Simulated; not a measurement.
The numbers below are computed, except where a source is named.
All-electron atom: Np+ in [Hg] 5f4 6p5 6d1 7s2 (not the ground configuration). Code: a radial shooting solver on a logarithmic mesh with Libxc functionals. Model: scalar-relativistic Kohn-Sham, exchange-only B88, spin-polarised, spherical densities, finite nucleus; open shells are filled with parallel spins first (spin-orbit coupling, left out, can overturn this in heavy ions); Fermi nuclear charge, rms radius 5.7436 fm.

X-ray form factor f0, the Fourier transform of the density (f0(0) = 92):

| sin(theta)/lambda (1/angstrom) | f0 (electrons) |
|---|---|
| 0.05 | 90.503 |
| 0.1 | 86.823 |
| 0.15 | 82.352 |
| 0.2 | 77.852 |
| 0.25 | 73.530 |
| 0.3 | 69.447 |
| 0.4 | 62.145 |
| 0.5 | 55.994 |
| 0.6 | 50.763 |
| 0.8 | 42.315 |
| 1 | 35.887 |
| 1.25 | 29.682 |
| 1.5 | 24.732 |
| 2 | 17.901 |

The run behind this took 0.38 s of wall time on one thread (processor not recorded).
